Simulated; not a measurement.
All-electron atom: the radium ion Ra+ in [Xe] 4f14 5d10 6s1.75 6p6 7s1 7p0.25 (fractional occupations, a model configuration). Calculated with a radial shooting solver on a logarithmic mesh with Libxc functionals: scalar-relativistic Kohn-Sham, TASK exchange with Perdew-Wang LDA correlation, spin-polarised, spherical densities, finite nucleus; open shells are filled with parallel spins first (spin-orbit coupling, left out, can overturn this in heavy ions); meta-GGA in the generalised Kohn-Sham scheme; Fermi nuclear charge, rms radius 5.7211 fm.

Unscreened Slater integrals over Kohn-Sham orbitals (eV). They are taken over the spin-up orbitals.

| integral | value |
|---|---|
| F0(7p,7p) | 4.6267 |
| F2(7p,7p) | 2.5763 |
| F0(7p,7s) | 4.9966 |
| G1(7p,7s) | 3.0728 |
| F0(7p,6p) | 5.7723 |
| F2(7p,6p) | 1.4779 |
| G0(7p,6p) | 0.30186 |
| G2(7p,6p) | 0.40577 |
| F0(7p,6s) | 5.8938 |
| G1(7p,6s) | 0.52545 |
| F0(7s,7s) | 5.5459 |
| F0(7s,6p) | 6.7807 |
| G1(7s,6p) | 0.65235 |
| F0(7s,6s) | 6.9405 |
| G0(7s,6s) | 0.29597 |
| F0(6p,6p) | 11.882 |
| F2(6p,6p) | 6.4414 |
| F0(6p,6s) | 12.981 |
| G1(6p,6s) | 8.1275 |
| F0(6s,6s) | 14.595 |

Derived for the open shells (J is the average intra-shell exchange parameter used in DFT+U). 7p: J = F2/5 = 0.5153 eV.

Cost: the run behind this needed 0.29 s (wall time) on one thread (processor not recorded).
